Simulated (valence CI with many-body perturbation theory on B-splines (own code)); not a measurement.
E1 transitions of Ra56+

Computed by valence CI with perturbative core correlation (CI+MBPT): four valence electrons over a frozen Dirac-Fock core [Ar] 3d10, radial functions for each j: 11 s, 11 p, 10 d, 8 f, 5 g, 2 h, with the one-electron correlation potential Σ1, the two-electron term Σ2, the three-electron term Σ3, Breit, model QED; selected CI, second order for the rest, scaled by the run's own slope (own B-spline code, finite nucleus).

The last digits are not significant, and no measured levels were compared; by estimate large intervals hold to a few tenths of a per cent, small ones and those within an open d or f shell to about a per cent. Among the levels kept, up to 450 cm⁻¹ of a level comes from second order outside the variational space, and about a tenth of that is noise between levels of different J, which matters for small intervals.

Lines 151 to 200 of 586 in falling wavelength, among levels below 9397.8 × 10³ cm⁻¹, chosen from the strongest by gf and those to the six lowest levels. Wavelengths and rates use the calculated energies. Electric multipoles are in the length gauge, E1 and E2 with the static RPA response of the core. Weak lines are less certain than strong ones. Lines between different terms over intervals too small for the method are left out, as are lines whose strength nearly cancels. Where a level lies close to another of its J and parity, the split of strength between their lines is uncertain. The highest levels of a list are the least certain.

Levels are named by their leading jj configuration (3d3/2^4 stands for four electrons in 3d with j = 3/2), which in mixed levels can hold well under half, so a name can repeat and another be missing. Letters in brackets count levels of one name in rising energy.

```tsv
λ vac (nm)	Upper	Lower	A (s⁻¹)	log gf	Branch %
4.824	(4s 4p1/2 4p3/2 4f7/2) J=3 [d]	(4s 4p1/2 4p3/2 4d5/2) J=3 [b]	1.32e+11	-0.49	5.4
4.823	(4s 4p1/2 4p3/2 4d5/2) J=3 [a]	(4s 4p1/2 4p3/2^2) J=3	1.05e+11	-0.59	11.4
4.822	(4s 4p1/2 4p3/2 4f5/2) J=2 [b]	(4s 4p1/2 4p3/2 4d3/2) J=1 [d]	1.02e+11	-0.75	3.9
4.815	(4s 4p1/2 4d3/2 4d5/2) J=2 [b]	(4s 4p1/2 4p3/2 4d3/2) J=2 [b]	1.37e+11	-0.62	18.6
4.813	(4s 4p1/2 4d5/2^2) J=1 [a]	(4s 4p1/2 4p3/2 4d5/2) J=1 [c]	5.14e+11	-0.27	30.3
4.812	(4s^2 4d3/2 4d5/2) J=4	(4s^2 4p3/2 4d3/2) J=3	9.74e+10	-0.52	3.1
4.803	(4s^2 4d3/2 4d5/2) J=3	(4s^2 4p3/2 4d3/2) J=2	1.32e+11	-0.49	3.6
4.797	(4s^2 4p3/2 4d5/2) J=2	(4s^2 4p3/2^2) J=2	3.93e+11	-0.17	98.2
4.795	(4s 4p1/2 4d3/2 4d5/2) J=5	(4s 4p1/2 4p3/2 4d3/2) J=4	1.38e+11	-0.28	63.3
4.793	(4s 4p1/2 4d3/2 4d5/2) J=3 [a]	(4s 4p1/2 4p3/2 4d3/2) J=3 [a]	1.46e+11	-0.45	20.9
4.790	(4s 4p1/2 4p3/2 4f7/2) J=4 [d]	(4s 4p1/2 4p3/2 4d5/2) J=3 [a]	1.14e+11	-0.45	4.6
4.787	(4s 4p1/2 4p3/2 4f5/2) J=4 [c]	(4s 4p1/2 4p3/2 4d5/2) J=4 [a]	1.19e+11	-0.43	5.7
4.786	(4s 4p1/2 4d3/2 4d5/2) J=3 [c]	(4s 4p1/2 4p3/2 4d3/2) J=2 [c]	1.41e+11	-0.47	4.3
4.785	(4s 4p1/2 4p3/2 4f5/2) J=3 [d]	(4s 4p1/2 4p3/2 4d5/2) J=3 [a]	6.11e+10	-0.83	2.1
4.777	(4s^2 4d5/2^2) J=4	(4s^2 4p3/2 4d5/2) J=3	1.38e+12	0.63	79.8
4.776	(4s 4p1/2 4d5/2^2) J=0	(4s 4p1/2 4p3/2 4d5/2) J=1 [b]	7.00e+11	-0.62	53.6
4.775	(4s^2 4d5/2^2) J=2	(4s^2 4p3/2 4d5/2) J=3	1.11e+11	-0.72	4.6
4.773	(4s 4p1/2 4d3/2 4d5/2) J=1 [b]	(4s 4p1/2 4p3/2 4d3/2) J=1 [d]	2.46e+11	-0.60	6.0
4.771	(4s 4p1/2 4d5/2^2) J=3 [a]	(4s 4p1/2 4p3/2 4d5/2) J=4 [c]	8.19e+10	-0.71	4.7
4.762	(4s 4p1/2 4d5/2^2) J=1 [b]	(4s 4p1/2 4p3/2 4d5/2) J=2 [c]	6.73e+11	-0.16	45.9
4.758	(4s 4p1/2 4d3/2 4d5/2) J=4 [a]	(4s 4p1/2 4p3/2 4d3/2) J=3 [a]	1.83e+11	-0.25	49.0
4.756	(4s 4p1/2 4d5/2^2) J=4 [a]	(4s 4p1/2 4p3/2 4d5/2) J=3 [b]	3.76e+11	0.06	18.3
4.754	(4s^2 4p1/2 4d5/2) J=2	(4s^2 4p1/2 4p3/2) J=2	8.73e+10	-0.83	12.2
4.753	(4s 4p1/2 4d3/2 4d5/2) J=3 [c]	(4s 4p1/2 4p3/2 4d3/2) J=3 [b]	8.26e+10	-0.71	2.5
4.743	(4s 4p1/2 4p3/2 4d5/2) J=2 [a]	(4s 4p1/2 4p3/2^2) J=2 [a]	4.03e+11	-0.17	48.6
4.738	(4p1/2^2 4p3/2 4d5/2) J=1	(4p1/2^2 4p3/2^2) J=0	4.47e+11	-0.35	20.8
4.736	(4s^2 4d3/2 4d5/2) J=2	(4s^2 4p3/2 4d3/2) J=1	1.59e+11	-0.57	3.7
4.733	(4s 4p1/2 4d5/2^2) J=1 [b]	(4s 4p1/2 4p3/2 4d5/2) J=1 [c]	2.23e+11	-0.65	15.2
4.732	(4s^2 4p1/2 4d5/2) J=3	(4s^2 4p1/2 4p3/2) J=2	5.27e+11	0.09	100.0
4.731	(4s 4p1/2 4d3/2 4d5/2) J=4 [b]	(4s 4p1/2 4p3/2 4d3/2) J=4	7.71e+10	-0.63	12.4
4.726	(4s 4p1/2 4d3/2 4d5/2) J=3 [a]	(4s 4p1/2 4p3/2 4d3/2) J=2 [a]	2.18e+11	-0.29	31.2
4.720	(4s 4p1/2 4p3/2 4d5/2) J=0	(4s 4p1/2 4p3/2^2) J=1 [b]	6.58e+11	-0.66	43.7
4.720	(4s 4p1/2 4p3/2 4f7/2) J=3 [d]	(4s 4p1/2 4p3/2 4d5/2) J=3 [a]	1.02e+11	-0.62	4.2
4.719	(4s 4p1/2 4p3/2 4d5/2) J=3 [b]	(4s 4p1/2 4p3/2^2) J=3	3.31e+11	-0.11	26.6
4.716	(4s 4p1/2 4d3/2 4d5/2) J=2 [c]	(4s 4p1/2 4p3/2 4d3/2) J=2 [c]	1.02e+11	-0.77	2.7
4.713	(4s 4p1/2 4p3/2 4f5/2) J=2 [a]	(4s 4p1/2 4p3/2 4d3/2) J=2 [b]	2.10e+11	-0.46	21.9
4.711	(4s 4p1/2 4d5/2^2) J=2 [b]	(4s 4p1/2 4p3/2 4d5/2) J=1 [b]	1.99e+11	-0.48	13.2
4.711	(4s 4p1/2 4d5/2^2) J=5	(4s 4p1/2 4p3/2 4d5/2) J=4 [b]	4.73e+11	0.24	32.4
4.711	(4s 4p1/2 4d5/2^2) J=2 [a]	(4s 4p1/2 4p3/2 4d5/2) J=1 [a]	1.20e+11	-0.70	7.2
4.706	(4s 4p1/2 4p3/2 4d5/2) J=2 [c]	(4s 4p1/2 4p3/2^2) J=1 [b]	9.82e+10	-0.79	4.0
4.699	(4s 4p1/2 4d3/2 4d5/2) J=2 [c]	(4s 4p1/2 4p3/2 4d3/2) J=1 [b]	1.86e+11	-0.51	4.9
4.692	(4s^2 4d3/2 4d5/2) J=2	(4s^2 4p3/2 4d3/2) J=2	3.31e+11	-0.26	7.7
4.688	(4s 4p1/2^2 4d5/2) J=3	(4s 4p1/2^2 4p3/2) J=2	5.22e+11	0.08	90.9
4.686	(4s^2 4d5/2^2) J=0	(4s^2 4p3/2 4d5/2) J=1	1.37e+12	-0.34	97.1
4.685	(4s 4p3/2^2 4d5/2) J=3 [b]	(4s 4p3/2^3) J=2	6.81e+10	-0.80	2.3
4.683	(4s 4p3/2^2 4d5/2) J=1 [b]	(4s 4p3/2^3) J=1	8.92e+11	-0.06	18.9
4.676	(4s 4p1/2 4d3/2 4d5/2) J=2 [a]	(4s 4p1/2 4p3/2 4d3/2) J=2 [a]	2.94e+11	-0.32	33.9
4.673	(4s 4p1/2 4p3/2 4d5/2) J=2 [c]	(4s 4p1/2 4p3/2^2) J=2 [b]	1.31e+11	-0.67	5.3
4.668	(4s 4p1/2 4p3/2 4d5/2) J=1 [c]	(4s 4p1/2 4p3/2^2) J=1 [a]	6.49e+11	-0.20	36.7
4.666	(4s 4p1/2 4p3/2 4d5/2) J=4 [b]	(4s 4p1/2 4p3/2^2) J=3	3.86e+11	0.05	55.0
```

(1) How does gf follow from A for the line at 4.668 nm?

## Answers

(1) gf = 1.4992 × (2J+1)_upper × A / σ², with σ = 2142355 cm⁻¹ and 2J+1 = 3: gf = 0.636.

Run time: the run behind this needed 2.5 min of wall time on one thread of Arm Neoverse V1. The host was shared with other jobs.
